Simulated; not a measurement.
Reactions of CH₅GaO₃ (`C[O][Ga]([OH])[OH]`).

Gas-phase electronic energies from the program, PBE0-D4/def2-TZVP geometries. CCSD(T)/CBS adds triple-zeta CCSD(T) − MP2 to the extrapolated MP2 energy (def2 sets, frozen cores). This one scheme is used for every species. Functionals use def2-TZVPP. No spin–orbit coupling; open shells (•) take unrestricted orbitals. For Ga outer-core shells are correlated without core-valence functions, which leaves a few kJ/mol of doubt a bond. Scalar relativity is left out up to krypton. One conformer a species, not always the lowest.

```csv
reaction,PBE-D4 (eV),B2PLYP (eV),ωB97X-V (eV),CCSD(T)/CBS(def2) (eV)
`C[O][Ga]([OH])[OH]` → `[CH2]` (triplet) + `[OH][Ga]([OH])[OH]`,3.96,3.80,4.02,3.86
`C[O][Ga]([OH])[OH]` + H₂S → `C[O][Ga]([OH])[SH]` + H₂O,-0.43,-0.32,-0.34,-0.39
`C[O][Ga]([OH])[OH]` + CH₃OH → `C[O][Ga]([OH])[O]C` + H₂O,0.06,0.07,0.06,0.03
`C[O][Ga]([OH])[OH]` → `[OH][Ga][OH]`• + `C[O]`•,3.75,3.93,4.03,4.27
`C[O][Ga]([OH])[OH]` + `[AlH2][NH][AlH2]` → `C[N]([AlH2])[AlH2]` + `[OH][Ga]([OH])[OH]`,-0.08,-0.02,-0.02,-0.06
`C[O][Ga]([OH])[OH]` + HCl → `[OH][Ga]([OH])[Cl]` + CH₃OH,-0.68,-0.66,-0.67,-0.64
`C[O][Ga]([OH])[OH]` + silanol → `[OH][Ga]([OH])[O][SiH3]` + CH₃OH,-0.16,-0.20,-0.20,-0.21
`C[O][Ga]([OH])[OH]` + H–F → `[OH][Ga]([OH])[F]` + CH₃OH,-0.32,-0.34,-0.35,-0.24
```

Largest T1 diagnostic: 0.019, for `C[O]`•.

Wall times of runs on species here (2 to 13 atoms): PBE-D4/def2-TZVPP single point (18 runs), 0.2 to 16 s each on 2 threads, plus one NVIDIA H100 GPU for one of the runs; PBE0-D4/def2-TZVP vibrational analysis (14 runs), 0.8 s to 3.5 min each on 2 threads. They ran on various AMD EPYC, Arm Neoverse and Intel Xeon processors (where recorded). Some hosts and some GPUs were shared, and the program was a development build.
